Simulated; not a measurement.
`[CH3][Al]([NH2])[OH]` + `N=C(F)C=O` → `[CH3][Al]([NH2])[C](=N)F` + `O=CO`  (formal exchange of groups at the Al–O bond)

Program: an electronic-structure code. Geometries: PBE0-D4/def2-TZVP. ΔE: electronic, gas phase. CCSD(T)/CBS is the MP2 limit (def2-TZVPP, def2-QZVPP) plus CCSD(T) − MP2 in def2-TZVPP, frozen cores. This one scheme is used for every species. Functionals use def2-TZVPP. One conformer a species, not always the lowest.

CCSD(T)/CBS gives +78.6 kJ/mol.

Q: Another level gave +70.2 kJ/mol. Which?
A. r2SCANh/def2-TZVPP
B. PBE0/def2-TZVPP
C. BHLYP-D4/def2-TZVPP
D. revPBE/def2-TZVPP

A: A. r2SCANh 70.2, PBE0 65.0, BHLYP-D4 76.2, revPBE 56.3 kJ/mol.

Largest T1 diagnostic among the species: 0.016.

From BLYP to BHLYP (50 % exact exchange), in def2-TZVPP and without D4, ΔE moves by +14.1 kJ/mol. Leaving LDA and LC-ωPBE aside and taking each functional with its dispersion term where it has one, the values, not all of them listed here, spread over 20.0 kJ/mol, from PBE-D4 to BHLYP-D4.

CCSD(T)/CBS has its own doubt, a few kJ/mol and more with outer-core shells, so smaller differences from it don't rank the levels.

Wall-clock times of runs on species here (5 to 12 atoms): LC-wPBE/def2-TZVPP single point (3 runs), 1.6 to 2.9 s each on 2 to 4 threads; CCSD(T)/def2-QZVPP single point, 8 min on 2 threads. They ran on various AMD EPYC and Arm Neoverse processors. The hosts were shared, so the times are rough. The program was a development build.
